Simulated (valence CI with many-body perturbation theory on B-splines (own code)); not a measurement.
# Which ion has this spectrum?

A relativistic CI+MBPT calculation for an atom or ion with 104 electrons gives these levels (eV):

```csv
J,Parity,E,g
2,even,0.0000,0.73
2,odd,0.4228,0.78
3,even,0.5871,1.08
0,even,0.6080,
2,even,0.8996,1.18
4,even,1.016,1.20
1,even,1.024,1.50
1,odd,1.128,0.68
2,odd,1.477,1.17
3,odd,1.496,1.11
2,even,1.643,1.26
4,even,1.689,1.05
2,odd,1.907,1.05
1,odd,2.181,1.27
```

The energies are calculated, with errors of perhaps 400 cm⁻¹, more in some levels.

Problem. Which is it?
A. Bh3+
B. Db+
C. Sg2+
D. Rf

Solution. D. Rf, ground level (6d3/2^2 7s^2) J=2.

Timing: a run of the calculation behind this took 12 min of wall time on one thread of Intel Xeon at 2.3 GHz. The host was shared with other jobs.
